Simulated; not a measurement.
CH6AlClSi, SMILES `[CH3][Al]([SiH3])[Cl]`. The species carries charge 0 and has multiplicity 1.

```xyz
10

C    -0.345    0.312   -1.892
Al    0.536   -0.448   -0.337
Si   -0.068    0.034    1.989
Cl    2.135   -1.789   -0.646
H    -0.280    1.405   -1.875
H    -1.412    0.063   -1.890
H     0.088   -0.043   -2.829
H     0.781   -0.695    2.970
H    -1.491   -0.334    2.245
H     0.056    1.495    2.266
```

Task: List the harmonic frequencies (cm⁻¹, unscaled) at PBE0-D4/def2-TZVP. (Estimate.)

Result: The calculation gave: 31i, 27i, 101, 151, 153, 343, 424, 452, 510, 634, 672, 694, 859, 935, 937, 1217, 1435, 1437, 2193, 2200, 2222, 3036, 3110, 3140.

Wall-clock times of runs on this molecule (10 atoms): PBE0-D4/def2-TZVP relaxation, 13 s; PBE0-D4/def2-TZVP vibrational analysis, 76 s. They ran on 2 threads (processor not recorded). The program was a development build.
